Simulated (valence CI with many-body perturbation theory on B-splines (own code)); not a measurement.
# Bh LXIX in brief

Computed by relativistic CI+MBPT: three valence electrons over a frozen Dirac-Fock core [Kr], a basis of 7 s, 7 p, 8 d, 6 f, 4 g, 1 h functions for each j, with the one-electron correlation potential Σ1 (screened to all orders), the two-electron term Σ2, the three-electron term Σ3, Breit, model QED; selected single and double excitations, second order for the rest, scaled by the run's own slope (own B-spline code, finite nucleus).

No measured spectrum was set against this ion. As an estimate, large intervals hold to a few tenths of a per cent, small ones and those within an open d or f shell to about a per cent. The list stops below the first excitations out of the core. Only levels of the ground parity were solved; by the run's estimate the other parity begins above the list, which can be wrong where configurations are misplaced.

Levels are named by their leading jj configuration (3d3/2^4 stands for four electrons in 3d with j = 3/2), which in mixed levels can hold well under half, so a name can repeat and another be missing.

Rates and lifetimes use the calculated energies. Strong lines usually hold to 10 to 20 %, long lifetimes can be off by a factor of two.

Question: What is the ground level?

Answer: (4d3/2^3) J=3/2, composition 44 % 4d³ ²D + 37 % 4d³ ⁴F + 13 % 4d³ ²P, g = 0.763.

Question: How well does LS coupling describe the low levels?

Answer: Among the lowest 7 levels the leading LS term, summed over configurations, holds 53 % on average. For single configurations the figures are 53 % in LS and 100 % in jj coupling. Terms mix most in the J = 3/2 level at 125.06 eV, where the leading one holds 38 %.

Question: What is the ionisation energy?

Answer: 4980.3 eV; NIST lists 4980 ± 50 eV (theoretical).

The run behind this took 31 s on one thread of Arm Neoverse V2. The host was shared, so the time is rough.
